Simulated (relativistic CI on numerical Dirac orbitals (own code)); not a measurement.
Method of calculation: Dirac-Coulomb-Breit CI, separate exchange-only KLI orbitals for each configuration, model QED (radiative potential, 1s self-energy scaled to tabulated hydrogen-like ionisation energies up to Z = 110 and extrapolated), unscaled Slater integrals (own radial code, finite nucleus).

The strongest absorption lines from the ground level of an ion, among the configurations computed and to levels below about 50.7 eV (vacuum wavelength in Å, gf): 244.38 (0.13), 257.17 (0.23), 266.39 (0.15), 290.87 (1.2), 358.50 (1.5), 361.67 (1.6), 371.98 (0.62), 373.84 (0.15).

Task: Which ion is it?
A. Og13+
B. Fl11+
C. Lv11+
D. Fl9+

Result: D. Fl9+ has 105 electrons and the ground level 6s2.6p6.6d5 4P_5/2; the strongest line goes to 6s2.6p6.6d4.7p 2F°_7/2. The pattern of lines fixes the number of electrons, and along that sequence the line energies rise steadily with the charge (about as its square where n changes within one kind of shell, about linearly where n is kept but much faster in heavy ions where fine structure, which grows about as Z⁴, sets the gap, and irregularly where shells cross), which fixes Z. Configurations outside the model, such as inner-shell arrays, can give stronger lines. At this charge energies of transitions that change n are usually good to better than 1 %, and those within a shell (Δn = 0) to a few per cent. Terms inside the open d or f shell come out 10 to 20 % too wide with unscaled integrals. Levels and lines within the n = 5 or 6 shells can be off by up to 10 % or somewhat more, and those that change n by about 2 %, since core polarisation is missing.

LS names give the leading component of a level, which can be under half, so a name can repeat, a term be missing and a line seem to break the LS rules.

The calculation behind this took 3.9 s of wall time on one thread of Arm Neoverse N1. The host was shared, so the time is rough.
